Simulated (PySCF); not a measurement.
C4H11O2Sn (SMILES CCC[CH2][Sn]([OH])[OH]), doublet, at a GFN2-xTB geometry (such geometries of metal compounds can be far from the true shape) (the spin is typed, not shown lowest) (all electrons, no relativity); PBE0/STO-3G in PySCF.

Starting point, a job that works:

PySCF was given this input:
```python
from pyscf import gto, scf, dft

mol = gto.Mole()
mol.atom = '''
    Sn    0.15498834    0.58668130    1.09221065
    C    -0.18159615   -0.28103511   -1.30622943
    C     0.79056007   -1.35186222   -1.65870720
    C     0.40734802   -2.05320072   -2.98037972
    C     0.50481408   -1.12829693   -4.18578975
    H    -1.20481235   -0.61130894   -1.17630138
    H    -0.09774279    0.64468135   -1.85913199
    H     1.79812903   -0.94273068   -1.76154653
    H     0.80303779   -2.11729564   -0.87756553
    H     1.08105954   -2.90166149   -3.11974155
    H    -0.60919303   -2.44089245   -2.89492110
    H     1.50073134   -0.69643982   -4.25832705
    H    -0.21856745   -0.32045357   -4.11564389
    H     0.30667585   -1.68418088   -5.09945805
    O    -1.28350230    2.05105287    1.12084977
    H    -2.01994372    1.90244478    1.71076029
    O    -0.92167345   -0.76094089    2.26361104
    H    -0.57414180   -1.60075401    2.55229480
'''
mol.basis = 'sto-3g'
mol.spin = 1
mol.verbose = 5
mol.build()

mf = dft.UKS(mol)
mf.xc = 'pbe0'
mf.kernel()
```

It converges to -6270.17983 Eh.

Edit:
```diff
-    C    -0.18159615   -0.28103511   -1.30622943
+Cc    -0.18159615   -0.28103511   -1.30622943
```

Q: What happens when this is run?

A: The element symbol of atom 2 was typed as Cc. The program stops before any SCF cycle: `RuntimeError: Unsupported atom symbol CC`.

Edit:
```diff
 mol.spin = 1
+mol.charge = 1
 mol.build()
```

Q: What does the program do after this edit?

A: The charge was typed as 1. The program stops before any SCF cycle: `RuntimeError: Electron number 100 and spin 1 are not consistent`.

Edit:
```diff
 mf.xc = 'pbe0'
+mf.grids.level = 0
 mf.kernel()
```

Q: Predict the outcome of the edited job.

A: grids.level = 0 is too coarse. The run ends without an error, but with the wrong result: -6270.22596 Eh against -6270.17983 Eh for the correct input (-28.95 kcal/mol). Signs: electrons on the grid 101.005 in place of 101.000.

Edit:
```diff
 mf = dft.UKS(mol)
-mf.xc = 'pbe0'
+mf.xc = 'pbbe0'
 mf.kernel()
```

Q: What does the program do after this edit?

A: The functional is misspelt as pbbe0. The program stops before any SCF cycle: `KeyError: "LibXCFunctional: name 'PBBE0' not found."`.

Edit:
```diff
 mol.spin = 1
+mol.max_memory = 4
 mol.build()
```

Q: What does the program do after this edit?

A: max_memory was typed in GB, but PySCF reads MB. The program accepts it and gives the same energy as the correct input, -6270.17983 Eh, so here the slip does no harm.
